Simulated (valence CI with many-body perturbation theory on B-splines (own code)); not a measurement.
**Md19+: calculated level list**

Computed by valence CI with perturbative core correlation (CI+MBPT): four valence electrons over a frozen Dirac-Fock core [Xe] 4f14 5d10, a basis of 7 s, 7 p, 7 d, 7 f, 4 g, 2 h functions for each j, with the one-electron correlation potential Σ1, the two-electron term Σ2, the three-electron term Σ3, Breit, model QED; selected CI, second order for the rest, scaled by the run's own slope (own B-spline code, finite nucleus).

No measured spectrum was set against this ion. As an estimate, terms of the open shell hold to a few per cent of their energy, and close levels can change places; configurations with another count of f electrons can be misplaced by thousands of cm⁻¹.

Levels 1 to 45 of 210, with energies above the lowest level, (5f5/2^2 6s^2) J=4. "Leading %" is the weight of the configuration and term that name the level; weights of strongly mixed levels are sums over their largest components and can fall short. In the jj column 3d3/2^4 stands for four electrons in 3d with j = 3/2. Lifetimes count E1, E2, E3, M1 and M2 decay at the calculated energies, and are blank where another channel may lead or the interval is too uncertain; long ones can be off by a factor of two.

| No. | Configuration | Term | J | E (cm⁻¹) | Leading % | Lifetime | Leading jj | g |
| --- | --- | --- | --- | --- | --- | --- | --- | --- |
| 1 | 5f2 6s2 | 3H | 4 | 0.0 | 82 |  | 5f5/2^2 6s^2 (98 %) | 0.835 |
| 2 | 5f2 6s2 | 3F | 2 | 10346 | 76 | 1380 s | 5f5/2^2 6s^2 (92 %) | 0.752 |
| 3 | 5f2 6s2 | 3H | 5 | 26201 | 99 | 2.52 ms | 5f5/2 5f7/2 6s^2 (99 %) | 1.032 |
| 4 | 5f2 6s2 | 1G | 4 | 32352 | 44 | 6.97 ms | 5f5/2 5f7/2 6s^2 (97 %) | 1.073 |
| 5 | 5f2 6s2 | 3F | 3 | 32711 | 99 | 4.24 ms | 5f5/2 5f7/2 6s^2 (99 %) | 1.082 |
| 6 | 5f2 6s2 | 3P | 0 | 40727 | 82 | 1.61 s | 5f5/2^2 6s^2 (90 %) |  |
| 7 | 5f2 6s2 | 3H | 6 | 44080 | 72 | 10.7 ms | 5f5/2 5f7/2 6s^2 (65 %) | 1.119 |
| 8 | 5f2 6s2 | 3P | 2 | 49355 | 43 | 3.18 ms | 5f5/2 5f7/2 6s^2 (89 %) | 1.152 |
| 9 | 5f2 6s2 | 3P | 1 | 57309 | 99 | 8.30 ms | 5f5/2 5f7/2 6s^2 (99 %) | 1.499 |
| 10 | 5f2 6s2 | 3F | 4 | 61749 | 57 | 1.74 ms | 5f7/2^2 6s^2 (99 %) | 1.137 |
| 11 | 5f2 6s2 | 1I | 6 | 65987 | 71 | 2.17 ms | 5f7/2^2 6s^2 (65 %) | 1.045 |
| 12 | 5f2 6s2 | 3P | 2 | 79346 | 53 | 1.72 ms | 5f7/2^2 6s^2 (91 %) | 1.247 |
| 13 | 5f 6s2 6p | 3G | 3 | 89202 | 71 | 7.58 ms | 5f5/2 6s^2 6p1/2 (99 %) | 0.828 |
| 14 | 5f 6s2 6p | 3F | 2 | 101090 | 46 | 3.77 ms | 5f5/2 6s^2 6p1/2 (94 %) | 0.882 |
| 15 | 5f2 6s2 | 1S | 0 | 116600 | 80 | 531 μs | 5f7/2^2 6s^2 (89 %) |  |
| 16 | 5f 6s2 6p | 3D | 3 | 122400 | 50 | 2.66 ms | 5f7/2 6s^2 6p1/2 (99 %) | 1.191 |
| 17 | 5f 6s2 6p | 3G | 4 | 127150 | 42 | 1.16 ms | 5f7/2 6s^2 6p1/2 (98 %) | 1.087 |
| 18 | 5f3 6s | 5I° | 4 | 158330 | 78 | 608 ns | 5f5/2^3 6s (86 %) | 0.646 |
| 19 | 5f3 6s | 5I° | 5 | 167070 | 62 | 423 ns | 5f5/2^3 6s (72 %) | 0.930 |
| 20 | 5f3 6s | 5F° | 1 | 178950 | 58 | 54.9 ns | 5f5/2^3 6s (82 %) | 0.273 |
| 21 | 5f3 6s | 5F° | 2 | 182570 | 38 | 72.4 ns | 5f5/2^3 6s (79 %) | 1.173 |
| 22 | 5f3 6s | 5I° | 6 | 184240 | 85 | 1.26 μs | 5f5/2^2 5f7/2 6s (86 %) | 1.071 |
| 23 | 5f3 6s | 5G° | 2 | 189780 | 68 | 828 ns | 5f5/2^3 6s (76 %) | 0.512 |
| 24 | 5f3 6s | 5I° | 5 | 190770 | 32 | 219 ns | 5f5/2^2 5f7/2 6s (68 %) | 0.985 |
| 25 | 5f3 6s | 5F° | 3 | 194280 | 33 | 186 ns | 5f5/2^3 6s (58 %) | 1.094 |
| 26 | 5f3 6s | 5I° | 7 | 197390 | 78 | 1.69 μs | 5f5/2^2 5f7/2 6s (53 %) | 1.146 |
| 27 | 5f3 6s | 3G° | 4 | 197400 | 31 | 180 ns | 5f5/2^2 5f7/2 6s (87 %) | 0.997 |
| 28 | 5f3 6s | 5S° | 2 | 197570 | 41 | 128 ns | 5f5/2^2 5f7/2 6s (90 %) | 1.464 |
| 29 | 5f3 6s | 5F° | 3 | 199200 | 41 | 190 ns | 5f5/2^2 5f7/2 6s (88 %) | 1.058 |
| 30 | 5f3 6s | 3I° | 5 | 202260 | 47 | 173 ns | 5f5/2^2 5f7/2 6s (97 %) | 1.055 |
| 31 | 6s2 6p2 | 3P | 0 | 203090 | 68 |  | 6s^2 6p1/2^2 (96 %) |  |
| 32 | 5f3 6s | 5F° | 4 | 206710 | 55 | 156 ns | 5f5/2^2 5f7/2 6s (72 %) | 1.190 |
| 33 | 5f3 6s | 5I° | 8 | 208050 | 60 | 27.3 ms | 5f5/2^2 5f7/2 6s (49 %) | 1.189 |
| 34 | 5f3 6s | 5F° | 1 | 208530 | 26 | 46.1 ns | 5f5/2^2 5f7/2 6s (82 %) | 1.041 |
| 35 | 5f3 6s | 3K° | 6 | 208550 | 52 | 279 ns | 5f5/2^2 5f7/2 6s (93 %) | 0.952 |
| 36 | 5f3 6s | 3F° | 2 | 210080 | 23 | 56.6 ns | 5f5/2^2 5f7/2 6s (70 %) | 1.150 |
| 37 | 5f3 6s | 5G° | 4 | 210490 | 58 | 198 ns | 5f5/2^2 5f7/2 6s (80 %) | 1.062 |
| 38 | 5f3 6s | 3G° | 3 | 212450 | 55 | 88.9 ns | 5f5/2^2 5f7/2 6s (80 %) | 0.974 |
| 39 | 5f3 6s | 5D° | 0 | 215530 | 65 | 2.02 μs | 5f5/2^2 5f7/2 6s (99 %) |  |
| 40 | 5f3 6s | 3D° | 3 | 216200 | 27 | 80.5 ns | 5f5/2^2 5f7/2 6s (76 %) | 1.152 |
| 41 | 5f3 6s | 5G° | 5 | 216580 | 32 | 62.2 ns | 5f5/2^2 5f7/2 6s (51 %) | 1.221 |
| 42 | 5f3 6s | 3H° | 6 | 217810 | 36 | 48.3 ns | 5f5/2^2 5f7/2 6s (64 %) | 1.166 |
| 43 | 5f3 6s | 3K° | 7 | 219180 | 38 | 5.86 μs | 5f5/2^2 5f7/2 6s (76 %) | 0.989 |
| 44 | 5f3 6s | 5D° | 2 | 219480 | 44 | 72.8 ns | 5f5/2^2 5f7/2 6s (95 %) | 1.138 |
| 45 | 5f3 6s | 5D° | 1 | 220040 | 47 | 72.2 ns | 5f5/2^2 5f7/2 6s (94 %) | 1.311 |

Where two levels of one J and parity lie close, their mixing, g and order are uncertain.

The ionisation energy to 5f 6s2 2F°_5/2 of the next ion comes out as 397.98 eV (NIST: 412 ± 21 eV (theoretical)). All 210 levels together are meant to be complete up to 441310 cm⁻¹.

The calculation behind this took 6.8 min (wall time) on one thread of Intel Xeon at 2.3 GHz. The host was shared, so the time is rough.
